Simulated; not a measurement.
Reactions of BrClSi (`Cl[Si]Br`).

Program: an electronic-structure code. Geometries: PBE0-D4/def2-TZVP. ΔE: electronic, gas phase. CCSD(T)/CBS is the MP2 limit (def2-TZVPP, def2-QZVPP) plus CCSD(T) − MP2 in def2-TZVPP, frozen cores. This one scheme is used for every species, atoms too. Open shells (•) are unrestricted, without spin–orbit coupling. Spin–orbit coupling would lower the free atoms: a little for Cl, Si; clearly for Br. For Br outer-core shells are correlated without core-valence functions, so the limit isn't a true one: a few kJ/mol of doubt a bond, and 10 to 20 or more in all where bonds break to atoms. Scalar relativity is left out up to krypton. Each species was taken in one conformer, which may not be the lowest.

```
                                                    reaction  MP2/CBS(def2) (kJ/mol)  CCSD(T)/CBS(def2) (kJ/mol)
`Cl[Si]Br` + `[SiH3]N[SiH3]` → `[SiH3]N([SiH3])[Si]Br` + HCl                       8                           9
                          `Cl[Si]Br` + NH₃ → `N[Si]Br` + HCl                      15                          13
                                `Cl[Si]Br` → Cl• + `[Si]Br`•                     463                         437
                       `Cl[Si]Br` + CH₃SH → `CS[Si]Cl` + HBr                      22                          23
                                `Cl[Si]Br` → Br• + Cl• + Si•                     856                         817
                         `Cl[Si]Br` + HBr → `Br[Si]Br` + HCl                      -2                           0
                          `Cl[Si]Br` + H–F → `F[Si]Cl` + HBr                     -35                         -41
`Cl[Si]Br` + `[SiH3]N[SiH3]` → `[SiH3]N([SiH3])[Si]Cl` + HBr                      11                          11
                       `Cl[Si]Br` + CH₃OH → `CO[Si]Br` + HCl                     -25                         -25
                          `Cl[Si]Br` + NH₃ → `N[Si]Cl` + HBr                      17                          14
```

Largest T1 diagnostic: 0.014, for `[Si]Br`•.

Wall times of runs on species here (2 to 11 atoms): PBE0-D4/def2-TZVPP single point (17 runs), 0.15 to 4.3 s each on 2 to 4 threads, plus one NVIDIA H100 GPU for one of the runs; PBE0-D4/def2-TZVP vibrational analysis (17 runs), 1.2 s to 2.8 min each on 2 to 4 threads, plus one NVIDIA H100 GPU for one of the runs. They ran on various AMD EPYC, Arm Neoverse and Intel Xeon processors (where recorded). Some hosts and some GPUs were shared, and the program was a development build.
